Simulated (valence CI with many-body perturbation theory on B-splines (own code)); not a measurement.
## Forbidden lines of Cm XXIV

Calculated by configuration interaction combined with many-body perturbation theory (CI+MBPT): five valence electrons over a frozen Dirac-Fock core [Xe] 4f14, a basis of 7 s, 7 p, 8 d, 6 f, 4 g, 1 h functions for each j, with the one-electron correlation potential Σ1 (screened to all orders), the two-electron term Σ2, the three-electron term Σ3, Breit, model QED; selected single and double excitations, second order for the rest, scaled by the run's own slope (own B-spline code, finite nucleus).

No measured spectrum was set against this ion. As an estimate, terms of the open shell hold to 2 to 4 % of their energy, and close levels can change places. Among the levels kept, up to 640 cm⁻¹ of a level comes from second order outside the variational space, and about a tenth of that is noise between levels of different J, which matters for small intervals. Excitations out of the core, of the other parity, are not computed and may begin above about 86.6 eV (a cautious bound); beyond it only levels of the ground parity were kept, without lifetimes.

Lines 51 to 100 of 120 in falling wavelength, among levels below 86.56 eV, chosen from the decays that carry over 1 % of a level's rate. Wavelengths and rates use the calculated energies, so an error of 4000 cm⁻¹ moves a line at 92.51 nm by 3.7 % and its rate by three times that or more. Electric multipoles are in the length gauge, E1 and E2 with the static RPA response of the core. S is in atomic units (e²a₀⁴ for E2 and M2, e²a₀⁶ for E3), for M1 in squared Bohr magnetons. Weak lines are less certain than strong ones. Lines between different terms over intervals too small for the method are left out, as are lines whose strength nearly cancels.

Levels are named by their leading jj configuration (3d3/2^4 stands for four electrons in 3d with j = 3/2), which in mixed levels can hold well under half, so a name can repeat and another be missing. Letters in brackets count levels of one name in rising energy.

```tsv
λ vac (nm)	Upper	Lower	Type	A (s⁻¹)	S (a.u.)
92.51	(5d3/2^2 5d5/2^3) J=5/2 [c]	(5d3/2^3 5d5/2^2) J=7/2 [b]	M1	9.52e+03	1.68e+00
92.11	(5d3/2^2 5d5/2^3) J=1/2 [a]	(5d3/2^3 5d5/2^2) J=3/2 [a]	M1	2.20e+04	1.27e+00
92.01	(5d3/2 5d5/2^4) J=7/2 [a]	(5d3/2^2 5d5/2^3) J=5/2 [b]	M1	9.10e+03	2.10e+00
91.00	(5d3/2^2 5d5/2^3) J=13/2	(5d3/2^3 5d5/2^2) J=11/2	M1	3.81e+03	1.49e+00
90.85	(5d3/2 5d5/2^4) J=9/2	(5d3/2^2 5d5/2^3) J=7/2 [b]	M1	5.31e+03	1.48e+00
90.54	(5d3/2^3 5d5/2^2) J=3/2 [a]	(5d3/2^4 5d5/2) J=5/2	M1	2.61e+04	2.87e+00
90.27	(5d3/2 5d5/2^4) J=5/2 [a]	(5d3/2^2 5d5/2^3) J=7/2 [a]	M1	1.11e+04	1.82e+00
89.77	(5d3/2^2 5d5/2^3) J=5/2 [d]	(5d3/2^2 5d5/2^3) J=5/2 [a]	M1	1.98e+03	3.18e-01
88.49	(5d3/2 5d5/2^4) J=9/2	(5d3/2^2 5d5/2^3) J=9/2 [b]	M1	1.53e+04	3.93e+00
88.10	(5d3/2 5d5/2^4) J=3/2 [a]	(5d3/2^2 5d5/2^3) J=5/2 [b]	M1	8.25e+03	8.37e-01
88.03	(5d3/2^2 5d5/2^3) J=3/2 [a]	(5d3/2^3 5d5/2^2) J=3/2 [a]	M1	2.32e+04	2.34e+00
87.88	(5d3/2^2 5d5/2^3) J=3/2 [b]	(5d3/2^3 5d5/2^2) J=1/2	M1	2.30e+03	2.32e-01
87.05	(5d3/2^2 5d5/2^3) J=7/2 [b]	(5d3/2^3 5d5/2^2) J=5/2 [b]	M1	4.94e+02	9.66e-02
86.87	(5d3/2 5d5/2^4) J=3/2 [a]	(5d3/2^2 5d5/2^3) J=3/2 [a]	M1	2.77e+04	2.69e+00
86.80	(5d3/2^2 5d5/2^3) J=5/2 [b]	(5d3/2^3 5d5/2^2) J=3/2 [a]	M1	3.89e+03	5.66e-01
85.47	(5d3/2 5d5/2^4) J=11/2	(5d3/2^2 5d5/2^3) J=13/2	M1	6.19e+03	1.72e+00
85.47	(5d3/2^2 5d5/2^3) J=5/2 [c]	(5d3/2^3 5d5/2^2) J=5/2 [b]	M1	7.55e+02	1.05e-01
85.23	(5d3/2^2 5d5/2^3) J=9/2 [b]	(5d3/2^3 5d5/2^2) J=9/2	M1	1.93e+04	4.44e+00
84.89	(5d3/2^2 5d5/2^3) J=5/2 [b]	(5d3/2^3 5d5/2^2) J=7/2 [a]	M1	8.60e+03	1.17e+00
84.07	(5d3/2^2 5d5/2^3) J=3/2 [b]	(5d3/2^3 5d5/2^2) J=5/2 [b]	M1	5.96e+03	5.25e-01
83.23	(5d3/2 5d5/2^4) J=3/2 [a]	(5d3/2^2 5d5/2^3) J=1/2 [a]	M1	2.14e+04	1.83e+00
83.15	(5d3/2^2 5d5/2^3) J=7/2 [b]	(5d3/2^3 5d5/2^2) J=9/2	M1	5.42e+03	9.25e-01
83.07	(5d3/2 5d5/2^4) J=7/2 [a]	(5d3/2^2 5d5/2^3) J=9/2 [a]	M1	1.88e+04	3.20e+00
82.77	(5d3/2^3 5d5/2^2) J=9/2	(5d3/2^4 5d5/2) J=5/2	E2	1.75e+01	6.07e-02
82.00	(5d3/2^2 5d5/2^3) J=7/2 [c]	(5d3/2^3 5d5/2^2) J=7/2 [b]	M1	7.37e+03	1.21e+00
81.54	(5d3/2^2 5d5/2^3) J=7/2 [a]	(5d3/2^3 5d5/2^2) J=5/2 [a]	M1	6.49e+03	1.04e+00
80.88	(5d3/2^2 5d5/2^3) J=1/2 [b]	(5d3/2^3 5d5/2^2) J=1/2	M1	1.12e+04	4.40e-01
80.18	(5d3/2^2 5d5/2^3) J=9/2 [b]	(5d3/2^3 5d5/2^2) J=11/2	M1	6.34e+03	1.21e+00
79.24	(5d3/2^3 5d5/2^2) J=5/2 [b]	(5d3/2^4 5d5/2) J=5/2	M1	4.17e+02	4.62e-02
79.24	(5d3/2^3 5d5/2^2) J=5/2 [b]	(5d3/2^4 5d5/2) J=5/2	E2	9.57e+01	1.60e-01
79.18	(5d3/2 5d5/2^4) J=5/2 [a]	(5d3/2^2 5d5/2^3) J=5/2 [a]	M1	6.06e+04	6.70e+00
79.16	(5d3/2 5d5/2^4) J=11/2	(5d3/2^2 5d5/2^3) J=9/2 [a]	M1	8.21e+03	1.81e+00
78.92	(5d3/2 5d5/2^4) J=7/2 [a]	(5d3/2^2 5d5/2^3) J=7/2 [a]	M1	1.64e+04	2.40e+00
77.61	(5d3/2 5d5/2^4) J=11/2	(5d3/2^2 5d5/2^3) J=11/2	M1	2.67e+04	5.56e+00
76.76	(5d3/2^2 5d5/2^3) J=9/2 [b]	(5d3/2^3 5d5/2^2) J=7/2 [a]	M1	5.74e+03	9.62e-01
76.41	(5d3/2^2 5d5/2^3) J=7/2 [c]	(5d3/2^3 5d5/2^2) J=5/2 [b]	M1	3.61e+03	4.78e-01
76.13	(5d3/2^3 5d5/2^2) J=1/2	(5d3/2^4 5d5/2) J=5/2	E2	4.87e+01	2.22e-02
75.33	(5d3/2^2 5d5/2^3) J=5/2 [c]	(5d3/2^3 5d5/2^2) J=3/2 [a]	M1	5.42e+03	5.15e-01
75.33	(5d3/2^2 5d5/2^3) J=3/2 [c]	(5d3/2^3 5d5/2^2) J=3/2 [b]	M1	4.52e+03	2.86e-01
75.07	(5d3/2^2 5d5/2^3) J=7/2 [b]	(5d3/2^3 5d5/2^2) J=7/2 [a]	M1	3.56e+02	4.46e-02
74.24	(5d3/2^2 5d5/2^3) J=3/2 [b]	(5d3/2^3 5d5/2^2) J=3/2 [a]	M1	4.68e+03	2.84e-01
74.01	(5d3/2^3 5d5/2^2) J=7/2 [b]	(5d3/2^4 5d5/2) J=5/2	M1	5.41e+02	6.51e-02
73.89	(5d3/2^2 5d5/2^3) J=5/2 [c]	(5d3/2^3 5d5/2^2) J=7/2 [a]	M1	1.29e+04	1.16e+00
73.39	(5d3/2^2 5d5/2^3) J=7/2 [c]	(5d3/2^3 5d5/2^2) J=9/2	M1	7.50e+03	8.79e-01
72.92	(5d3/2^2 5d5/2^3) J=9/2 [c]	(5d3/2^3 5d5/2^2) J=7/2 [b]	M1	7.74e+03	1.11e+00
71.91	(5d3/2^2 5d5/2^3) J=3/2 [a]	(5d3/2^3 5d5/2^2) J=5/2 [a]	M1	1.57e+04	8.63e-01
71.86	(5d3/2^2 5d5/2^3) J=5/2 [d]	(5d3/2^3 5d5/2^2) J=3/2 [b]	M1	6.87e+03	5.67e-01
71.58	(5d3/2 5d5/2^4) J=9/2	(5d3/2^2 5d5/2^3) J=11/2	M1	5.73e+03	7.79e-01
70.31	(5d3/2 5d5/2^4) J=7/2 [a]	(5d3/2^2 5d5/2^3) J=5/2 [a]	M1	2.36e+03	2.44e-01
69.68	(5d3/2 5d5/2^4) J=9/2	(5d3/2^2 5d5/2^3) J=7/2 [a]	M1	8.43e+03	1.06e+00
```

Timing: the calculation behind this needed 31 min of wall time on one thread of Intel Xeon at 2.3 GHz. The host was shared with other jobs, which can slow a run.
